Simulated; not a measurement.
Which method gave which barrier?

Saddle point of C2H9BS, singlet (C₂H₇B ([CH3][BH][CH3]) + H₂S → C₂H₇BS ([CH3][B]([CH3])[SH]) + H₂; bonds formed: H2–H5; dative contacts that become bonds: B1–S6; bonds broken: B1–H2, H5–S6), PBE0-D4/def2-TZVP structure:

```
atom    x (Å)    y (Å)    z (Å)
  B1   0.0293  -0.1878   0.1683
  H2  -0.0778  -1.3257   0.7687
  C3  -0.0536  -0.4003  -1.3967
  C4   1.1747   0.6501   0.8733
  H5  -0.9832  -0.7131   1.0361
  S6  -1.7695   0.6463   0.8737
  H7  -0.1185   0.5640  -1.9103
  H8   0.8528  -0.8983  -1.7572
  H9  -0.9035  -1.0068  -1.7208
 H10   1.0550   0.7495   1.9558
 H11   2.1457   0.1759   0.6990
 H12   1.2250   1.6592   0.4533
 H13  -2.5762   0.0869  -0.0433
```

Basis: def2-TZVPP, with def2-QZVPP for the basis limit; cores frozen in the correlated methods. Extrapolation: Hartree–Fock as exp(−7.88 √X), correlation as X^−2.97. Four methods, as single points on the PBE0-D4 structures, gave these electronic barriers from the start structure: 0.274, 0.536, 0.645, 1.138 eV.

Task: The methods were, in alphabetical order, HF, MP2, PBE0-D4, SPW92. Which gave which? (A judgement: the text doesn't fix the answer.)

Result: By the calculation: SPW92 0.274; PBE0-D4 0.536; MP2 0.645; HF 1.138 eV. For comparison, CCSD(T) at an estimated basis limit (MP2 extrapolated from triple and quadruple zeta, plus CCSD(T) − MP2 in triple zeta) gives 0.687 eV.

The T1 diagnostic stays at or below 0.012.

Labels in which every atom is bracketed show which atoms are joined, not bond orders.

For scale, one of the runs: CCSD(T)/def2-TZVPP, 261 basis functions, launched by `dft run in.yaml --threads 4 --pin off --events-out ev --progress --plain --max-ram 9574MiB`. Time: 95 s of wall clock on 4 CPU threads of an Arm Neoverse V2; the host was shared. Peak host memory: 6.2 GiB.
